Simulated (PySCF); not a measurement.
```xyz
12

C      2.6588    -0.1836    -0.7706
Si     1.3111     0.7724    -0.3417
Si    -0.3234     0.0265     1.1242
Si    -2.3322    -0.3194    -0.0250
H      3.4091     0.1446    -1.4815
H      2.8274    -1.1609    -0.3325
H      1.1186     2.1004    -0.9765
H     -0.5352     1.0312     2.2035
H      0.1593    -1.2440     1.7301
H     -2.1384    -1.3698    -1.0588
H     -3.4150    -0.7418     0.9033
H     -2.7402     0.9445    -0.6949
```

Charge 0, multiplicity 1.

**Question.** Give the Mulliken and meta-Löwdin atomic charges from ωB97X-D3(BJ)/def2-TZVP // PBE0-D3(BJ)/def2-TZVP in PySCF.

**Answer.** 
| atom | Mulliken (e) | meta-Löwdin (e) |
|---|---|---|
| C1 | -0.45 | -0.58 |
| Si2 | 0.15 | 0.37 |
| Si3 | 0.03 | 0.15 |
| Si4 | 0.07 | 0.27 |
| H5 | 0.14 | 0.14 |
| H6 | 0.14 | 0.14 |
| H7 | -0.01 | -0.08 |
| H8 | -0.01 | -0.08 |
| H9 | 0.00 | -0.07 |
| H10 | -0.01 | -0.08 |
| H11 | -0.02 | -0.08 |
| H12 | -0.02 | -0.09 |
